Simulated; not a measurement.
Isolated molecules relaxed with PBE0-D4/def2-TZVP; ΔE leaves out vibrations. CCSD(T)/CBS adds triple-zeta CCSD(T) − MP2 to the extrapolated MP2 energy (def2 sets, frozen cores). Functionals use def2-TZVPP. B3LYP here is the variant with VWN-RPA as its local correlation; programs differ in this. Each species was taken in one conformer, which may not be the lowest.

Reaction (formal exchange of groups at a B–C bond): `BCCCCl` + `O[SiH]1BO1` → `B[SiH]1BO1` + `OCCCCl`

CCSD(T)/CBS gives +46.0 kcal/mol.

(1) Another level gave +46.7 kcal/mol. Which?
A. PBE/def2-TZVPP
B. HF/def2-TZVPP
C. ωB97M-V/def2-TZVPP
D. B3LYP-D4/def2-TZVPP

Largest T1 diagnostic among the species: 0.021, so the coupled-cluster value is less sure than usual.

## Answers

(1) C. ωB97M-V 46.7, B3LYP-D4 43.8, PBE 39.2, HF/def2-TZVPP 48.3 kcal/mol.

From PBE to PBE0 (25 % exact exchange), in def2-TZVPP and without D4, ΔE moves by +3.1 kcal/mol.

CCSD(T)/CBS has its own doubt, a few kJ/mol and more with outer-core shells, so smaller differences from it don't rank the levels.

Wall times of runs on species here (7 to 13 atoms): PBE0-D4/def2-TZVPP single point (4 runs), 2.1 to 3.3 s each; CCSD(T)/def2-TZVPP single point (4 runs), 36 s to 3.4 min each. They ran on 2 to 4 threads of Arm Neoverse V1 or Arm Neoverse V2. The hosts were shared, and the program was a development build.
